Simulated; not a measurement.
Reactions of F3HSn, SMILES `[F][SnH]([F])[F]`.

Gas-phase electronic energies from the program, PBE0-D4/def2-TZVP geometries. CCSD(T)/CBS is the MP2 limit (def2-TZVPP, def2-QZVPP) plus CCSD(T) − MP2 in def2-TZVPP, frozen cores. This one scheme is used for every species, atoms too. Functionals use def2-TZVPP. B3LYP here is the variant with VWN-RPA as its local correlation; programs differ in this. Open shells (•) are unrestricted, without spin–orbit coupling. Spin–orbit coupling would lower the free atoms: a little for F. Elements past krypton have def2 core potentials. For I, Sn outer-core shells are correlated without core-valence functions, so the limit isn't a true one: a few kJ/mol of doubt a bond, and 10 to 20 or more in all where bonds break to atoms. Each species was taken in one conformer, which may not be the lowest.

| reaction | CCSD(T)/CBS(def2) (kcal/mol) |
| --- | --- |
| `[F][SnH]([F])[F]` → `[F][Sn][F]` + H–F | -2.2 |
| `[F][SnH]([F])[F]` + silanol → `[F][SnH]([F])[O][SiH3]` + H–F | ? |
| `[F][SnH]([F])[F]` + HI → `[F][SnH]([F])[I]` + H–F | ? |
| `[F][SnH]([F])[F]` + `N=C=O` → `O=C=[N][SnH]([F])[F]` + H–F | ? |
| `[F][SnH]([F])[F]` + SiH₄ → `[F][SnH]([F])[SiH3]` + H–F | 3.6 |
| `[F][SnH]([F])[F]` + H₂O → `[OH][SnH]([F])[F]` + H–F | 4.9 |
| `[F][SnH]([F])[F]` → F• + `[F][SnH][F]`• | 119.3 |
| `[F][SnH]([F])[F]` + CH₃SH → `C[S][SnH]([F])[F]` + H–F | -5.0 |
| `[F][SnH]([F])[F]` + H₂ → `[F][SnH2][F]` + H–F | 7.3 |
| `[F][SnH]([F])[F]` + `F[Si](F)(I)I` → `[F][SnH]([F])[I]` + `F[Si](F)(F)I` | -30.8 |

Question: Fill in the missing values. (An estimate is asked.)

Answer: The calculation gave: `[F][SnH]([F])[F]` + silanol → `[F][SnH]([F])[O][SiH3]` + H–F: +0.4 kcal/mol; `[F][SnH]([F])[F]` + HI → `[F][SnH]([F])[I]` + H–F: -15.1 kcal/mol; `[F][SnH]([F])[F]` + `N=C=O` → `O=C=[N][SnH]([F])[F]` + H–F: +0.4 kcal/mol.

Largest T1 diagnostic: 0.018, for `[F][SnH][F]`•.

Wall times of runs on species here (2 to 9 atoms): PBE0-D4/def2-TZVPP single point (20 runs), 0.05 to 4.4 s each on 2 to 4 threads; PBE0-D4/def2-TZVP vibrational analysis (20 runs), 0.15 s to 1.8 min each on 2 to 4 threads, plus one NVIDIA H100 GPU for 2 of the runs. They ran on various AMD EPYC, Arm Neoverse and Intel Xeon processors (where recorded). Some hosts and some GPUs were shared with other jobs. The program was a development build.
